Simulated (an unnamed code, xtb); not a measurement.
**Relative energy of two isomers of C3H8N2Si**

Structure X: `N#CCC[SiH2]N`, a singlet. Structure Y: `C=C/C=N/[SiH2]N`, a singlet. Both are isolated molecules in the gas phase, relaxed with PBE-D3(BJ)/def2-SVP, each in the lowest conformer that the search found.

X (Å):

```xyz
14

C    -0.3763   -1.4220    0.5743
C    -0.8162   -1.1697    1.9480
C    -0.9158    0.3373    2.2772
N     0.0072   -1.5570   -0.5248
N     0.8844    1.6317    0.2995
Si    0.6842    1.3388    2.0057
H    -0.0902   -1.6681    2.6268
H    -1.7894   -1.6846    2.1011
H    -1.7193    0.8073    1.6724
H    -1.2130    0.4411    3.3422
H     0.5604    2.6768    2.6823
H     1.7843    0.5699    2.7157
H     1.5834    2.3213    0.0108
H     0.9170    0.8165   -0.3227
```

Y (Å):

```yaml
atoms:
  - { symbol: C, position_ang: [-2.7384, 0.2289, -3.4558] }
  - { symbol: C, position_ang: [-2.6073, 0.6786, -2.1890] }
  - { symbol: C, position_ang: [-1.3519, 1.2352, -1.6738] }
  - { symbol: N, position_ang: [-1.2262, 1.6692, -0.4711] }
  - { symbol: N, position_ang: [0.8573, 1.4965, 1.6040] }
  - { symbol: Si, position_ang: [0.2826, 2.3243, 0.1853] }
  - { symbol: H, position_ang: [-1.8889, 0.2658, -4.1589] }
  - { symbol: H, position_ang: [-3.6854, -0.1852, -3.8335] }
  - { symbol: H, position_ang: [-3.4474, 0.6509, -1.4747] }
  - { symbol: H, position_ang: [-0.5124, 1.2488, -2.4246] }
  - { symbol: H, position_ang: [-0.0186, 3.7406, 0.5799] }
  - { symbol: H, position_ang: [1.3875, 2.2503, -0.8458] }
  - { symbol: H, position_ang: [1.2322, 0.5515, 1.4809] }
  - { symbol: H, position_ang: [0.2654, 1.5221, 2.4395] }
```

Runs give these differences E(Y) − E(X): GFN2-xTB −0.7 kcal/mol; HF/STO-3G +37.6 kcal/mol (at GFN2-xTB geometries); r2SCAN-D4/def2-SVP +7.3 kcal/mol (at GFN2-xTB geometries).

Problem. Estimate which is lower in electronic energy at CCSD(T)/def2-SVP + ΔMP2/def2-TZVPP, and by roughly how much.

Solution. The CCSD(T)/def2-SVP + ΔMP2/def2-TZVPP calculation puts structure X lower, by 7.7 kcal/mol.

The same difference at several levels:

```
                             level             geometry  E(Y) − E(X) (kcal/mol)  departure from the last row (kcal/mol)  job, with rough time for the two
                          GFN2-xTB             GFN2-xTB                      −0.7                                    −8.4                      optimisation
                         HF/STO-3G             GFN2-xTB                     +37.6                                   +29.9              single point, 0.73 s
                r2SCAN-D4/def2-SVP             GFN2-xTB                      +7.3                                    −0.4               single point, 4.2 s
               PBE-D3(BJ)/def2-SVP  PBE-D3(BJ)/def2-SVP                      +5.7                                    −1.9                optimisation, 60 s
                       HF/def2-SVP  PBE-D3(BJ)/def2-SVP                      +7.2                                    −0.5           part of the CCSD(T) run
                      MP2/def2-SVP  PBE-D3(BJ)/def2-SVP                     +14.3                                    +6.6           part of the CCSD(T) run
                  CCSD(T)/def2-SVP  PBE-D3(BJ)/def2-SVP                     +10.6                                    +2.9                      single point
CCSD(T)/def2-SVP + ΔMP2/def2-TZVPP  PBE-D3(BJ)/def2-SVP                      +7.7                                                        single point, 68 s
```

As drawn, Y has 1 C=C, 1 C=N, 1 N–Si in place of 1 C≡N, 1 C–C, 1 C–Si.

GFN2-xTB puts the two in the other order. The largest departure from CCSD(T)/def2-SVP + ΔMP2/def2-TZVPP is that of HF/STO-3G, 29.9 kcal/mol. The last row adds to CCSD(T) the change of the MP2 difference between the two basis sets, here −2.9 kcal/mol.

With thermal terms from frequencies at re-optimised GFN2-xTB minima (ideal gas, soft modes damped towards free rotors, one conformer each, 298.15 K, 1 atm): on the last row, ΔE + ΔZPE = +6.4, ΔH = +6.7, ΔG = +5.9 kcal/mol.

The correlated steps freeze 10 core orbitals. Codes used: unnamed code, xtb 6.7.1; the last row on 2 threads of Intel(R) Xeon(R) Processor @ 2.70GHz on a shared host.
